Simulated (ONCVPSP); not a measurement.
## Scattering properties, ONCV potential for nickel (Ni)

nickel, optimised norm-conserving Vanderbilt (ONCV), made with ONCVPSP 4.0.1 (PBE, scalar-relativistic). Core [Ar], reference 3d8 4s2. Waves: 4s: rc 1.80 bohr, ncon 4, nbas 7, qcut 2.8 1/bohr, 2 projectors, debl 4 Ha; p scattering state at 0.05 Ha: rc 1.95 bohr, ncon 4, nbas 8, qcut 4.9 1/bohr, 2 projectors, debl 1.7 Ha; 3d: rc 0.85 bohr, ncon 3, nbas 8, qcut 21.5 1/bohr, 2 projectors, debl 2.2 Ha; f scattering state at 0.43 Ha: rc 1.55 bohr, ncon 4, nbas 7, qcut 6.5 1/bohr, 1 projector. Local part: polynomial inside 0.70 bohr (lpopt 5, dvloc0 -1 Ha). Core correction: Teter function, fcfact 2.25, rcfact 1.3.

The phase is arctan(r·R′/R) of the radial function R(r), unwrapped; energies in Ha, scanned from -2 to 5 Ha. A pole is an energy at which the radial function vanishes at the test radius. The pseudo phase is shifted by a multiple of π to meet the all-electron one at the reference energy, and phase errors are pseudo minus all-electron; the curves can meet again beyond the range given. Levels narrower than the energy grid can be missing from the lists of poles. Where the grid stepped over a known ghost or core level, its pole and its step of π were put in at the level’s energy.

Task: For each channel, where are the poles, and over which energies does the pseudopotential scatter like the atom?

Result:

```csv
channel,radius (bohr),reference energy (Ha),"poles, all-electron","poles, pseudo",unbroken range about the reference energy with phases within 0.05 rad,phase error 1 Ha above the reference energy (rad)
s,1.82,-0.21,2.88,2.86,the whole range,-0.003
p,1.98,0.05,2.76,"-0.16, 2.75",-0.1 to 4.3,+0.000
d,0.86,-0.33,3.67,3.67,the whole range,-0.000
f,1.57,0.43,none,4.40,below 4.3,+0.001
```

Note: ghosts flagged at negative energy: s at -168.8 eV, p at -4.4 eV; GHOST(+) flagged for f at 121.1 eV, s at 179.4 eV. A true bound ghost makes a file unfit for plane-wave use.

Phases in the p channel:

| E (Ha) | all-electron | pseudo |
| --- | --- | --- |
| -1.98 | 1.262 | 4.366 |
| -1.80 | 1.232 | 4.343 |
| -1.62 | 1.200 | 4.316 |
| -1.44 | 1.164 | 4.284 |
| -1.26 | 1.122 | 4.244 |
| -1.08 | 1.070 | 4.194 |
| -0.90 | 1.004 | 4.130 |
| -0.72 | 0.918 | 4.044 |
| -0.54 | 0.800 | 3.927 |
| -0.36 | 0.635 | 3.761 |
| -0.18 | 0.400 | 3.470 |
| 0.00 | 0.086 | 0.086 |
| 0.18 | -0.274 | -0.273 |
| 0.36 | -0.600 | -0.598 |
| 0.54 | -0.847 | -0.846 |
| 0.72 | -1.022 | -1.021 |
| 0.90 | -1.146 | -1.145 |
| 1.08 | -1.237 | -1.237 |
| 1.26 | -1.306 | -1.306 |
| 1.44 | -1.359 | -1.359 |
| 1.62 | -1.403 | -1.403 |
| 1.80 | -1.439 | -1.439 |
| 1.98 | -1.470 | -1.470 |
| 2.16 | -1.497 | -1.497 |
| 2.34 | -1.522 | -1.522 |
| 2.52 | -1.544 | -1.544 |
| 2.70 | -1.564 | -1.565 |
| 2.88 | -1.584 | -1.585 |
| 3.06 | -1.603 | -1.605 |
| 3.24 | -1.622 | -1.626 |
| 3.42 | -1.641 | -1.647 |
| 3.60 | -1.662 | -1.671 |
| 3.78 | -1.683 | -1.697 |
| 3.96 | -1.707 | -1.729 |
| 4.14 | -1.734 | -1.768 |
| 4.32 | -1.765 | -1.822 |
| 4.50 | -1.803 | -1.899 |
| 4.68 | -1.851 | -2.026 |
| 4.86 | -1.913 | -2.269 |

The ONCVPSP run behind this took 3.3 s on one thread (processor not recorded).
